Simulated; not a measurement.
Program: an electronic-structure code.

input.yaml

```yaml
accuracy: low
crystal:
  lattice:
    - [6.31636, 0.0, 0.0]
    - [0.0, 6.31636, 0.0]
    - [0.0, 0.0, 6.31636]
  atoms:
    - { symbol: "N", position: [0.54346921, 0.41901113, 0.26581229] }
    - { symbol: "N", position: [0.50643646, 0.31789816, 0.4064427] }
    - { symbol: "N", position: [0.06979752, 0.72034332, 0.15119108] }
    - { symbol: "N", position: [0.09553878, 0.66462303, 0.31456897] }
    - { symbol: "N", position: [0.51532059, 0.78348099, 0.70055232] }
    - { symbol: "N", position: [0.67816159, 0.75534361, 0.63579097] }
    - { symbol: Li, position: [0.12109503, 0.17896014, -0.05673877] }
    - { symbol: F, position: [0.04903499, 0.1567074, 0.21981045] }
    - { symbol: Li, position: [1.07586599, 1.18129126, 0.50585594] }
    - { symbol: F, position: [1.08565807, 0.953653, 0.71024785] }
    - { symbol: Li, position: [1.09811735, 0.68476272, 0.76845056] }
    - { symbol: F, position: [1.12467385, 0.43738954, 0.71501742] }
basis:
  ecutwfc: 420.0
kpoints:
  mp_grid: { grid: [1, 1, 1] }
hamiltonian:
  xc: pbe
  dispersion: d3bj
scf:
  occupations: { method: fermi_dirac, width: 0.02 }
  lower_state_search: "off"
  max_iter: 96
md:
  timestep: 1
  n_steps: 25
  ensemble: nve
  temperature: 500.0
  initial_velocities: maxwell_boltzmann
  seed: 784900
  temperature_schedule: [{ n_steps: 10, end_temperature: 100.0 }]
```

Command:

```bash
$ dft run input.yaml --threads 1 --pin off --max-ram 3072MiB --backend cpu --events-out ev --progress --plain --runs-dir out
```

What does the program answer?

The input was rejected before any iteration.

```
Error: invalid value for `md.temperature_schedule`: only applies to ensemble: nvt_langevin, nvt_nose_hoover or npt_langevin, whose set-point it moves — drop it or switch ensemble
```

Cost: the PBE-D3(BJ) dynamics run behind this (12 atoms in its input) lasted 0.07 s of wall time on one thread of Arm Neoverse V1, with a peak memory of 0.092 GiB. The host was shared, and the program was a development build.
